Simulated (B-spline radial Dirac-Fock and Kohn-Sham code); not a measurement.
**Electron momentum distribution of No⁹¹⁺: Compton profiles**

System: the No⁹¹⁺ ion, configuration [Ne] 3s1.

Method: the impulse approximation on Dirac-Fock orbitals of the configuration average with a finite nucleus. Computed with an atomic code on a B-spline grid. pz is in atomic units of momentum; subshell profiles are per electron, for a selection of subshells; open shells are spread over both j values by their weights.

```
 pz   J total   J 2s1/2   J 2p1/2   J 2p3/2   J 3s1/2
  0    0.1757    0.0223    0.0106    0.0132    0.0447
0.8    0.1753    0.0223    0.0106    0.0132    0.0444
  1    0.1751    0.0222    0.0106    0.0132    0.0443
1.2    0.1749    0.0222    0.0106    0.0132    0.0441
1.4    0.1746    0.0222    0.0106    0.0132    0.0438
1.6    0.1743    0.0222    0.0106    0.0132    0.0436
1.8    0.1739    0.0221    0.0106    0.0132    0.0433
  2    0.1735    0.0221    0.0106    0.0132    0.0429
2.5    0.1723    0.0220    0.0106    0.0132    0.0420
  3    0.1709    0.0219    0.0106    0.0132    0.0408
  4    0.1675    0.0215    0.0105    0.0132    0.0380
  5    0.1633    0.0211    0.0105    0.0132    0.0347
  7    0.1536    0.0201    0.0105    0.0132    0.0274
 10    0.1382    0.0181    0.0105    0.0130    0.0168
 15    0.1167    0.0140    0.0102    0.0125   0.00645
 20    0.1003   0.00995   0.00968    0.0114   0.00411
 30   0.06996   0.00401   0.00784   0.00808   0.00344
 40   0.04443   0.00141   0.00564   0.00490   0.00149
 60   0.01868  0.000535   0.00242   0.00146  0.000175
100  0.005546  0.000403  0.000444  0.000141  0.000114
```

J(0) = 0.1757. The 2p3/2 subshell gives the largest part, 30 %.

Mean momentum ⟨p⟩ by subshell (a.u.): 1s1/2 139, 2s1/2 49.7, 2p1/2 63.6, 2p3/2 47.6, 3s1/2 26.4.
